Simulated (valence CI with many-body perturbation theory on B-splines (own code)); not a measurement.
**Forbidden lines of Lr XXXI**

Method: valence CI with perturbative core correlation (CI+MBPT): five valence electrons over a frozen Dirac-Fock core [Xe] 4f14, radial functions for each j: 7 s, 7 p, 8 d, 6 f, 4 g, 1 h, with the one-electron correlation potential Σ1, the two-electron term Σ2, the three-electron term Σ3, Breit, model QED; selected CI, second order for the rest, scaled by the run's own slope (own B-spline code, finite nucleus).

No measured spectrum was set against this ion. As an estimate, large intervals hold to a few tenths of a per cent, small ones and those within an open d or f shell to about a per cent. Among the levels kept, up to 250 cm⁻¹ of a level comes from second order outside the variational space, and about a tenth of that is noise between levels of different J, which matters for small intervals. Excitations out of the core, of the other parity, are not computed and may begin above about 106 eV (a cautious bound); beyond it only levels of the ground parity were kept, without lifetimes.

Lines 51 to 100 of 120 in falling wavelength, among levels below 105.80 eV, chosen from the decays that carry over 1 % of a level's rate. Wavelengths and rates use the calculated energies. Electric multipoles are in the length gauge, E1 and E2 with the static RPA response of the core. S is in atomic units (e²a₀⁴ for E2 and M2, e²a₀⁶ for E3), for M1 in squared Bohr magnetons. Weak lines are less certain than strong ones. Lines between different terms over intervals too small for the method are left out, as are lines whose strength nearly cancels.

Levels are named by their leading jj configuration (3d3/2^4 stands for four electrons in 3d with j = 3/2), which in mixed levels can hold well under half, so a name can repeat and another be missing. Letters in brackets count levels of one name in rising energy.

| λ vac (nm) | Upper | Lower | Type | A (s⁻¹) | S (a.u.) |
| --- | --- | --- | --- | --- | --- |
| 55.06 | (5d3/2 5d5/2^4) J=5/2 [a] | (5d3/2^2 5d5/2^3) J=7/2 [a] | M1 | 5.76e+04 | 2.14e+00 |
| 55.06 | (5d3/2 5d5/2^4) J=9/2 | (5d3/2^2 5d5/2^3) J=7/2 [b] | M1 | 2.33e+04 | 1.44e+00 |
| 54.97 | (5d3/2^3 5d5/2^2) J=3/2 [a] | (5d3/2^4 5d5/2) J=5/2 | M1 | 1.18e+05 | 2.91e+00 |
| 54.93 | (5d3/2^2 5d5/2^3) J=13/2 | (5d3/2^3 5d5/2^2) J=11/2 | M1 | 1.81e+04 | 1.56e+00 |
| 54.82 | (5d3/2^2 5d5/2^3) J=3/2 [b] | (5d3/2^3 5d5/2^2) J=1/2 | M1 | 8.76e+03 | 2.14e-01 |
| 53.99 | (5d3/2 5d5/2^4) J=9/2 | (5d3/2^2 5d5/2^3) J=9/2 [b] | M1 | 7.20e+04 | 4.20e+00 |
| 53.80 | (5d3/2 5d5/2^4) J=3/2 [a] | (5d3/2^2 5d5/2^3) J=5/2 [b] | M1 | 3.45e+04 | 7.97e-01 |
| 53.60 | (5d3/2^2 5d5/2^3) J=3/2 [a] | (5d3/2^3 5d5/2^2) J=3/2 [a] | M1 | 1.08e+05 | 2.45e+00 |
| 53.59 | (5d3/2^2 5d5/2^3) J=7/2 [b] | (5d3/2^3 5d5/2^2) J=5/2 [b] | M1 | 2.34e+03 | 1.07e-01 |
| 53.36 | (5d3/2 5d5/2^4) J=3/2 [a] | (5d3/2^2 5d5/2^3) J=3/2 [a] | M1 | 1.23e+05 | 2.77e+00 |
| 53.35 | (5d3/2 5d5/2^4) J=5/2 [b] | (5d3/2^2 5d5/2^3) J=3/2 [b] | M1 | 4.26e+04 | 1.44e+00 |
| 53.16 | (5d3/2^2 5d5/2^3) J=5/2 [b] | (5d3/2^3 5d5/2^2) J=3/2 [a] | M1 | 1.81e+04 | 6.05e-01 |
| 52.90 | (5d3/2^2 5d5/2^3) J=5/2 [c] | (5d3/2^3 5d5/2^2) J=5/2 [b] | M1 | 4.09e+03 | 1.35e-01 |
| 52.63 | (5d3/2^2 5d5/2^3) J=3/2 [b] | (5d3/2^3 5d5/2^2) J=5/2 [b] | M1 | 3.17e+04 | 6.84e-01 |
| 52.59 | (5d3/2^2 5d5/2^3) J=9/2 [b] | (5d3/2^3 5d5/2^2) J=9/2 | M1 | 8.43e+04 | 4.54e+00 |
| 52.46 | (5d3/2 5d5/2^4) J=11/2 | (5d3/2^2 5d5/2^3) J=13/2 | M1 | 2.67e+04 | 1.72e+00 |
| 52.24 | (5d3/2^2 5d5/2^3) J=5/2 [b] | (5d3/2^3 5d5/2^2) J=7/2 [a] | M1 | 4.15e+04 | 1.32e+00 |
| 51.77 | (5d3/2 5d5/2^4) J=3/2 [a] | (5d3/2^2 5d5/2^3) J=1/2 [a] | M1 | 8.94e+04 | 1.84e+00 |
| 51.61 | (5d3/2^2 5d5/2^3) J=7/2 [b] | (5d3/2^3 5d5/2^2) J=9/2 | M1 | 2.50e+04 | 1.02e+00 |
| 51.42 | (5d3/2^3 5d5/2^2) J=9/2 | (5d3/2^4 5d5/2) J=5/2 | E2 | 1.21e+02 | 3.89e-02 |
| 51.29 | (5d3/2 5d5/2^4) J=7/2 [a] | (5d3/2^2 5d5/2^3) J=9/2 [a] | M1 | 8.05e+04 | 3.22e+00 |
| 51.23 | (5d3/2^2 5d5/2^3) J=1/2 [b] | (5d3/2^3 5d5/2^2) J=1/2 | M1 | 5.31e+04 | 5.29e-01 |
| 50.99 | (5d3/2^2 5d5/2^3) J=7/2 [c] | (5d3/2^3 5d5/2^2) J=7/2 [b] | M1 | 3.20e+04 | 1.26e+00 |
| 50.98 | (5d3/2^2 5d5/2^3) J=7/2 [a] | (5d3/2^3 5d5/2^2) J=5/2 [a] | M1 | 3.27e+04 | 1.28e+00 |
| 50.14 | (5d3/2^2 5d5/2^3) J=9/2 [b] | (5d3/2^3 5d5/2^2) J=11/2 | M1 | 2.73e+04 | 1.28e+00 |
| 49.71 | (5d3/2 5d5/2^4) J=5/2 [a] | (5d3/2^2 5d5/2^3) J=5/2 [a] | M1 | 2.73e+05 | 7.45e+00 |
| 49.60 | (5d3/2^3 5d5/2^2) J=5/2 [b] | (5d3/2^4 5d5/2) J=5/2 | M1 | 1.70e+03 | 4.61e-02 |
| 49.60 | (5d3/2^3 5d5/2^2) J=5/2 [b] | (5d3/2^4 5d5/2) J=5/2 | E2 | 5.66e+02 | 9.10e-02 |
| 49.54 | (5d3/2 5d5/2^4) J=11/2 | (5d3/2^2 5d5/2^3) J=9/2 [a] | M1 | 3.51e+04 | 1.90e+00 |
| 49.48 | (5d3/2 5d5/2^4) J=7/2 [a] | (5d3/2^2 5d5/2^3) J=7/2 [a] | M1 | 6.98e+04 | 2.51e+00 |
| 48.88 | (5d3/2 5d5/2^4) J=11/2 | (5d3/2^2 5d5/2^3) J=11/2 | M1 | 1.12e+05 | 5.83e+00 |
| 48.80 | (5d3/2^2 5d5/2^3) J=3/2 [c] | (5d3/2^3 5d5/2^2) J=3/2 [b] | M1 | 2.03e+04 | 3.50e-01 |
| 48.66 | (5d3/2^2 5d5/2^3) J=7/2 [c] | (5d3/2^3 5d5/2^2) J=5/2 [b] | M1 | 1.47e+04 | 5.02e-01 |
| 48.55 | (5d3/2^2 5d5/2^3) J=9/2 [b] | (5d3/2^3 5d5/2^2) J=7/2 [a] | M1 | 2.38e+04 | 1.01e+00 |
| 47.90 | (5d3/2^2 5d5/2^3) J=5/2 [c] | (5d3/2^3 5d5/2^2) J=3/2 [a] | M1 | 2.35e+04 | 5.75e-01 |
| 47.84 | (5d3/2 5d5/2^4) J=5/2 [b] | (5d3/2^2 5d5/2^3) J=5/2 [b] | M1 | 5.64e+04 | 1.37e+00 |
| 47.79 | (5d3/2^3 5d5/2^2) J=1/2 | (5d3/2^4 5d5/2) J=5/2 | E2 | 3.46e+02 | 1.54e-02 |
| 47.71 | (5d3/2^2 5d5/2^3) J=7/2 [b] | (5d3/2^3 5d5/2^2) J=7/2 [a] | M1 | 1.63e+03 | 5.26e-02 |
| 47.69 | (5d3/2^2 5d5/2^3) J=3/2 [b] | (5d3/2^3 5d5/2^2) J=3/2 [a] | M1 | 1.74e+04 | 2.80e-01 |
| 47.49 | (5d3/2 5d5/2^4) J=5/2 [b] | (5d3/2^2 5d5/2^3) J=3/2 [a] | M1 | 1.71e+04 | 4.09e-01 |
| 47.39 | (5d3/2^3 5d5/2^2) J=7/2 [b] | (5d3/2^4 5d5/2) J=5/2 | M1 | 2.17e+03 | 6.83e-02 |
| 47.16 | (5d3/2^2 5d5/2^3) J=5/2 [c] | (5d3/2^3 5d5/2^2) J=7/2 [a] | M1 | 5.32e+04 | 1.24e+00 |
| 47.02 | (5d3/2^2 5d5/2^3) J=7/2 [c] | (5d3/2^3 5d5/2^2) J=9/2 | M1 | 3.14e+04 | 9.67e-01 |
| 46.76 | (5d3/2 5d5/2^4) J=9/2 | (5d3/2^2 5d5/2^3) J=9/2 [a] | M1 | 2.53e+03 | 9.57e-02 |
| 46.70 | (5d3/2^2 5d5/2^3) J=9/2 [c] | (5d3/2^3 5d5/2^2) J=7/2 [b] | M1 | 3.33e+04 | 1.26e+00 |
| 46.47 | (5d3/2^2 5d5/2^3) J=5/2 [d] | (5d3/2^3 5d5/2^2) J=3/2 [b] | M1 | 3.25e+04 | 7.26e-01 |
| 46.34 | (5d3/2^2 5d5/2^3) J=3/2 [a] | (5d3/2^3 5d5/2^2) J=5/2 [a] | M1 | 6.41e+04 | 9.46e-01 |
| 46.17 | (5d3/2 5d5/2^4) J=9/2 | (5d3/2^2 5d5/2^3) J=11/2 | M1 | 2.39e+04 | 8.71e-01 |
| 46.01 | (5d3/2^2 5d5/2^3) J=5/2 [b] | (5d3/2^3 5d5/2^2) J=5/2 [a] | M1 | 1.31e+03 | 2.84e-02 |
| 45.25 | (5d3/2 5d5/2^4) J=9/2 | (5d3/2^2 5d5/2^3) J=7/2 [a] | M1 | 3.52e+04 | 1.21e+00 |

The run behind this took 15 min of wall time on one thread of Intel Xeon at 2.3 GHz. The host was shared with other jobs, which can slow a run.
